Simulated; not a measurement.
Species: the einsteinium ion Es4+. Configuration: [Rn] 5f9 (the NIST ground configuration).

Method: scalar-relativistic Kohn-Sham, revPBE, spin-polarised, spherical densities, finite nucleus; open shells are filled with parallel spins first (spin-orbit coupling, left out, can overturn this in heavy ions); Fermi nuclear charge, rms radius 5.85 fm (estimated from 0.836 A^(1/3) + 0.57 fm); computed with a radial shooting solver on a logarithmic mesh with Libxc functionals.

Energy parts (Ry):
| part | energy |
|---|---|
| total | -67584.1826 |
| kinetic | 82131.4732 |
| electron-nucleus | -173201.5842 |
| Hartree | 24564.2499 |
| exchange-correlation | -1078.3214 |

Orbitals (lengths in bohr, moments of r in powers of bohr; <r^-3> diverges for s and p1/2; r(90%) holds 90 % of the orbital's charge):
[
 {"orbital": "1s down", "occ.": "1", "eigenvalue (Ry)": "-10219.08", "<r^4>": "1.312e-07", "<r^2>": "0.0002114", "r(90%)": "0.0228", "<r^-3>": "-"},
 {"orbital": "1s up", "occ.": "1", "eigenvalue (Ry)": "-10219.08", "<r^4>": "1.312e-07", "<r^2>": "0.0002114", "r(90%)": "0.0228", "<r^-3>": "-"},
 {"orbital": "2s up", "occ.": "1", "eigenvalue (Ry)": "-1969.539", "<r^4>": "0.00001728", "<r^2>": "0.003125", "r(90%)": "0.0802", "<r^-3>": "-"},
 {"orbital": "2s down", "occ.": "1", "eigenvalue (Ry)": "-1969.538", "<r^4>": "0.00001728", "<r^2>": "0.003125", "r(90%)": "0.0802", "<r^-3>": "-"},
 {"orbital": "2p up", "occ.": "3", "eigenvalue (Ry)": "-1591.301", "<r^4>": "0.00001707", "<r^2>": "0.002917", "r(90%)": "0.0799", "<r^-3>": "65320"},
 {"orbital": "2p down", "occ.": "3", "eigenvalue (Ry)": "-1591.299", "<r^4>": "0.00001707", "<r^2>": "0.002917", "r(90%)": "0.0799", "<r^-3>": "65320"},
 {"orbital": "3s up", "occ.": "1", "eigenvalue (Ry)": "-511.3781", "<r^4>": "0.0006077", "<r^2>": "0.02005", "r(90%)": "0.195", "<r^-3>": "-"},
 {"orbital": "3s down", "occ.": "1", "eigenvalue (Ry)": "-511.3234", "<r^4>": "0.0006076", "<r^2>": "0.02005", "r(90%)": "0.194", "<r^-3>": "-"},
 {"orbital": "3p up", "occ.": "3", "eigenvalue (Ry)": "-408.1205", "<r^4>": "0.0007703", "<r^2>": "0.02219", "r(90%)": "0.207", "<r^-3>": "16310"},
 {"orbital": "3p down", "occ.": "3", "eigenvalue (Ry)": "-408.0621", "<r^4>": "0.0007702", "<r^2>": "0.02219", "r(90%)": "0.207", "<r^-3>": "16320"},
 {"orbital": "3d up", "occ.": "5", "eigenvalue (Ry)": "-328.3643", "<r^4>": "0.0006016", "<r^2>": "0.01861", "r(90%)": "0.195", "<r^-3>": "1685"},
 {"orbital": "3d down", "occ.": "5", "eigenvalue (Ry)": "-328.3184", "<r^4>": "0.0006014", "<r^2>": "0.01860", "r(90%)": "0.195", "<r^-3>": "1686"},
 {"orbital": "4s up", "occ.": "1", "eigenvalue (Ry)": "-138.2617", "<r^4>": "0.01182", "<r^2>": "0.09105", "r(90%)": "0.406", "<r^-3>": "-"},
 {"orbital": "4s down", "occ.": "1", "eigenvalue (Ry)": "-138.2276", "<r^4>": "0.01182", "<r^2>": "0.09106", "r(90%)": "0.406", "<r^-3>": "-"},
 {"orbital": "4p up", "occ.": "3", "eigenvalue (Ry)": "-104.6231", "<r^4>": "0.01709", "<r^2>": "0.1085", "r(90%)": "0.446", "<r^-3>": "4460"},
 {"orbital": "4p down", "occ.": "3", "eigenvalue (Ry)": "-104.5955", "<r^4>": "0.01708", "<r^2>": "0.1085", "r(90%)": "0.446", "<r^-3>": "4459"},
 {"orbital": "4d up", "occ.": "5", "eigenvalue (Ry)": "-74.24521", "<r^4>": "0.02103", "<r^2>": "0.1174", "r(90%)": "0.472", "<r^-3>": "426.1"},
 {"orbital": "4d down", "occ.": "5", "eigenvalue (Ry)": "-74.21394", "<r^4>": "0.02101", "<r^2>": "0.1174", "r(90%)": "0.471", "<r^-3>": "426.0"},
 {"orbital": "4f up", "occ.": "7", "eigenvalue (Ry)": "-43.34009", "<r^4>": "0.02164", "<r^2>": "0.1117", "r(90%)": "0.476", "<r^-3>": "98.03"},
 {"orbital": "4f down", "occ.": "7", "eigenvalue (Ry)": "-43.28857", "<r^4>": "0.02158", "<r^2>": "0.1116", "r(90%)": "0.476", "<r^-3>": "98.02"},
 {"orbital": "5s up", "occ.": "1", "eigenvalue (Ry)": "-34.38376", "<r^4>": "0.1944", "<r^2>": "0.3735", "r(90%)": "0.814", "<r^-3>": "-"},
 {"orbital": "5s down", "occ.": "1", "eigenvalue (Ry)": "-34.21971", "<r^4>": "0.1931", "<r^2>": "0.3722", "r(90%)": "0.813", "<r^-3>": "-"},
 {"orbital": "5p up", "occ.": "3", "eigenvalue (Ry)": "-23.64530", "<r^4>": "0.3276", "<r^2>": "0.4806", "r(90%)": "0.929", "<r^-3>": "1140"},
 {"orbital": "5p down", "occ.": "3", "eigenvalue (Ry)": "-23.43558", "<r^4>": "0.3253", "<r^2>": "0.4787", "r(90%)": "0.927", "<r^-3>": "1148"},
 {"orbital": "5d up", "occ.": "5", "eigenvalue (Ry)": "-13.28989", "<r^4>": "0.6231", "<r^2>": "0.6460", "r(90%)": "1.09", "<r^-3>": "91.74"},
 {"orbital": "5d down", "occ.": "5", "eigenvalue (Ry)": "-13.04673", "<r^4>": "0.6217", "<r^2>": "0.6443", "r(90%)": "1.09", "<r^-3>": "92.41"},
 {"orbital": "6s up", "occ.": "1", "eigenvalue (Ry)": "-7.62019", "<r^4>": "4.181", "<r^2>": "1.719", "r(90%)": "1.76", "<r^-3>": "-"},
 {"orbital": "6s down", "occ.": "1", "eigenvalue (Ry)": "-7.41385", "<r^4>": "4.327", "<r^2>": "1.746", "r(90%)": "1.77", "<r^-3>": "-"},
 {"orbital": "6p up", "occ.": "3", "eigenvalue (Ry)": "-4.95005", "<r^4>": "9.616", "<r^2>": "2.578", "r(90%)": "2.17", "<r^-3>": "198.7"},
 {"orbital": "6p down", "occ.": "3", "eigenvalue (Ry)": "-4.80533", "<r^4>": "10.14", "<r^2>": "2.642", "r(90%)": "2.20", "<r^-3>": "190.5"},
 {"orbital": "5f up", "occ.": "7", "eigenvalue (Ry)": "-3.79328", "<r^4>": "3.113", "<r^2>": "1.295", "r(90%)": "1.63", "<r^-3>": "11.88"},
 {"orbital": "5f down", "occ.": "2", "eigenvalue (Ry)": "-3.55647", "<r^4>": "3.423", "<r^2>": "1.341", "r(90%)": "1.66", "<r^-3>": "11.71"}
]

The highest occupied level is 5f down at -48.388 eV. Summed over all electrons, <r^2> = 44.90 bohr^2, which gives a Langevin (diamagnetic) susceptibility term of -35.6 x 10^-6 cm^3/mol.

Cost: the calculation behind this needed 0.34 s of wall time on one thread (processor not recorded).
